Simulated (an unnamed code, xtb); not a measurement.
**Relative energy of two structures of C2H5ClFGe+**

Structure a is a singlet given by its coordinates and structure b is `C[CH2][Ge+]([F])[Cl]`, a singlet. Both are isolated ions in the gas phase, relaxed with B3LYP-D3(BJ)/def2-SVP; the shapes shown needn't be the lowest conformers.

a (Å):

```xyz
10

C    -0.0238    0.2941   -1.9536
C     0.8574   -0.6241   -1.1058
Cl   -0.3656   -1.6595   -0.0908
F    -1.9222    1.1877    0.2866
Ge   -1.7365    0.1051   -1.0273
H     0.3276    1.3367   -1.9622
H    -0.1310   -0.0610   -2.9895
H    -3.0810   -0.4748   -1.4562
H     1.4599   -0.1123   -0.3470
H     1.4514   -1.3586   -1.6620
```

Close contacts (Å): C1–C2 1.53, C1–Ge5 1.96, C2–Cl3 1.90, Cl3–Ge5 2.42, F4–Ge5 1.71, C1–H6 1.10, C1–H7 1.10, C2–H9 1.10, C2–H10 1.10, Ge5–H8 1.53.

b (Å):

| atom | x (Å) | y (Å) | z (Å) |
| --- | --- | --- | --- |
| C | -0.7149 | -0.6986 | -1.1080 |
| C | -0.2893 | 0.0903 | 0.1254 |
| Cl | -0.2428 | -0.5395 | -4.7517 |
| F | 0.9404 | 1.4669 | -2.6596 |
| Ge | -0.0205 | 0.0646 | -2.7717 |
| H | -0.3481 | -1.7405 | -1.1363 |
| H | -1.8058 | -0.7285 | -1.2805 |
| H | -0.7279 | -0.4164 | 1.0004 |
| H | -0.6640 | 1.1231 | 0.1138 |
| H | 0.8012 | 0.1056 | 0.2591 |

Runs give these differences E(b) − E(a): GFN2-xTB −117.6 kJ/mol; HF/STO-3G −6.5 kJ/mol (at GFN2-xTB geometries); r2SCAN-D4/def2-SVP −57.8 kJ/mol (at GFN2-xTB geometries).

Question: Estimate E(b) − E(a) at the level CCSD(T)/def2-SVP + ΔMP2/def2-TZVPP.

Answer: Calculated at CCSD(T)/def2-SVP + ΔMP2/def2-TZVPP: E(b) − E(a) = −66.9 kJ/mol, so structure b lies lower.

Level by level:

```json
{"level": "GFN2-xTB", "geometry": "GFN2-xTB", "E(b) − E(a) (kJ/mol)": "−117.6", "departure from the last row (kJ/mol)": "−50.7", "job, with rough time for the two": "optimisation"}
{"level": "HF/STO-3G", "geometry": "GFN2-xTB", "E(b) − E(a) (kJ/mol)": "−6.5", "departure from the last row (kJ/mol)": "+60.4", "job, with rough time for the two": "single point, 3.4 s"}
{"level": "r2SCAN-D4/def2-SVP", "geometry": "GFN2-xTB", "E(b) − E(a) (kJ/mol)": "−57.8", "departure from the last row (kJ/mol)": "+9.1", "job, with rough time for the two": "single point, 13 s"}
{"level": "B3LYP-D3(BJ)/def2-SVP", "geometry": "B3LYP-D3(BJ)/def2-SVP", "E(b) − E(a) (kJ/mol)": "−75.8", "departure from the last row (kJ/mol)": "−8.9", "job, with rough time for the two": "optimisation, 4.5 min"}
{"level": "HF/def2-SVP", "geometry": "B3LYP-D3(BJ)/def2-SVP", "E(b) − E(a) (kJ/mol)": "−81.0", "departure from the last row (kJ/mol)": "−14.2", "job, with rough time for the two": "part of the CCSD(T) run"}
{"level": "MP2/def2-SVP", "geometry": "B3LYP-D3(BJ)/def2-SVP", "E(b) − E(a) (kJ/mol)": "−80.5", "departure from the last row (kJ/mol)": "−13.6", "job, with rough time for the two": "part of the CCSD(T) run"}
{"level": "CCSD(T)/def2-SVP", "geometry": "B3LYP-D3(BJ)/def2-SVP", "E(b) − E(a) (kJ/mol)": "−76.2", "departure from the last row (kJ/mol)": "−9.3", "job, with rough time for the two": "single point"}
{"level": "CCSD(T)/def2-SVP + ΔMP2/def2-TZVPP", "geometry": "B3LYP-D3(BJ)/def2-SVP", "E(b) − E(a) (kJ/mol)": "−66.9", "departure from the last row (kJ/mol)": "", "job, with rough time for the two": "single point, 2 min"}
```

The levels shown agree on the order. The largest departure from CCSD(T)/def2-SVP + ΔMP2/def2-TZVPP is that of HF/STO-3G, 60.4 kJ/mol. The last row adds to CCSD(T) the change of the MP2 difference between the two basis sets, here +9.3 kJ/mol.

With harmonic frequencies from B3LYP-D3(BJ)/def2-SVP (ideal gas, rigid rotor, one conformer each, 400 K, 1 atm): on the last row, ΔE + ΔZPE = −62.2 kJ/mol. A mode under 50 cm⁻¹ makes harmonic enthalpies and free energies unreliable, so none is given.

The correlated steps freeze 17 core orbitals; the filled d shell of Ge is correlated, in a basis made for valence electrons. Codes used: unnamed code, xtb 6.7.1; the last row on 2 threads of Intel(R) Xeon(R) Processor @ 2.50GHz (Skylake/Cascade Lake) on a shared host.
